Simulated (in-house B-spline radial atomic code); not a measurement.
Orbital energies and mean radii along the 44-electron series, configuration [Kr] 4d8. The effective charge is n√(-2ε), a non-relativistic measure. Computed with a B-spline radial code for spherical atoms: Dirac-Hartree-Fock, average of the configuration, finite nuclei.

| ion | Z | energy of 3d5/2 (Eh) | mean radius of 3d5/2 (bohr) | energy of 4d3/2 (Eh) | mean radius of 4d3/2 (bohr) | energy of 4d5/2 (Eh) | mean radius of 4d5/2 (bohr) | energy of 4p1/2 (Eh) | mean radius of 4p1/2 (bohr) | effective charge of 3d5/2 |
| --- | --- | --- | --- | --- | --- | --- | --- | --- | --- | --- |
| Pa47+ | 91 | -208.55 | 0.14046 | -98.502 | 0.31583 | -96.528 | 0.32333 | -117.62 | 0.30083 | 61.268 |
| U48+ | 92 | ? | ? | ? | ? | ? | ? | ? | ? | ? |
| Np49+ | 93 | -222.42 | 0.13672 | -105.99 | 0.30566 | -103.78 | 0.31326 | -126.73 | 0.29039 | 63.273 |
| Pu50+ | 94 | -229.52 | 0.13492 | -109.84 | 0.30081 | -107.5 | 0.30845 | -131.44 | 0.28536 | 64.275 |
| Am51+ | 95 | -236.73 | 0.13317 | -113.75 | 0.2961 | -111.28 | 0.30379 | -136.26 | 0.28046 | 65.277 |
| Cm52+ | 96 | -244.05 | 0.13146 | -117.74 | 0.29153 | -115.13 | 0.29926 | -141.18 | 0.27568 | 66.278 |
| Bk53+ | 97 | ? | ? | ? | ? | ? | ? | ? | ? | ? |
| Cf54+ | 98 | ? | ? | ? | ? | ? | ? | ? | ? | ? |
| Es55+ | 99 | -266.66 | 0.12658 | -130.12 | 0.27857 | -127.06 | 0.28646 | -156.64 | 0.26198 | 69.282 |
| Fm56+ | 100 | -274.42 | 0.12503 | -134.38 | 0.27449 | -131.16 | 0.28242 | -162.03 | 0.25762 | 70.283 |
| Md57+ | 101 | -282.29 | 0.12352 | -138.72 | 0.27051 | -135.33 | 0.2785 | -167.54 | 0.25335 | 71.283 |
| No58+ | 102 | -290.27 | 0.12204 | -143.13 | 0.26664 | -139.56 | 0.27469 | -173.17 | 0.24917 | 72.283 |
| Lr59+ | 103 | -298.36 | 0.1206 | -147.61 | 0.26287 | -143.86 | 0.27097 | -178.92 | 0.24508 | 73.284 |

Problem. Fill in the row of U48+.

Solution. energy of 3d5/2 (Eh): -215.43; mean radius of 3d5/2 (bohr): 0.13856; energy of 4d3/2 (Eh): -102.21; mean radius of 4d3/2 (bohr): 0.31067; energy of 4d5/2 (Eh): -100.12; mean radius of 4d5/2 (bohr): 0.31821; energy of 4p1/2 (Eh): -122.12; mean radius of 4p1/2 (bohr): 0.29554; effective charge of 3d5/2: 62.271.

Problem. Fill in the row of Bk53+.

Solution. energy of 3d5/2 (Eh): -251.47; mean radius of 3d5/2 (bohr): 0.12979; energy of 4d3/2 (Eh): -121.8; mean radius of 4d3/2 (bohr): 0.28708; energy of 4d5/2 (Eh): -119.04; mean radius of 4d5/2 (bohr): 0.29487; energy of 4p1/2 (Eh): -146.22; mean radius of 4p1/2 (bohr): 0.27101; effective charge of 3d5/2: 67.28.

Problem. Fill in the row of Cf54+.

Solution. energy of 3d5/2 (Eh): -259.01; mean radius of 3d5/2 (bohr): 0.12817; energy of 4d3/2 (Eh): -125.92; mean radius of 4d3/2 (bohr): 0.28277; energy of 4d5/2 (Eh): -123.02; mean radius of 4d5/2 (bohr): 0.2906; energy of 4p1/2 (Eh): -151.37; mean radius of 4p1/2 (bohr): 0.26644; effective charge of 3d5/2: 68.281.

Problem. How does the screening of 3d5/2 change?

Solution. Z less the effective charge goes from 29.73 at Z = 91 to 29.72 at Z = 103; as the effective charge is taken from the energy by the non-relativistic formula, relativistic binding enters this too.

Timing: 13 timed runs behind this took 0.37 to 0.86 s of wall time each (median 0.59 s), on one thread (processor not recorded).
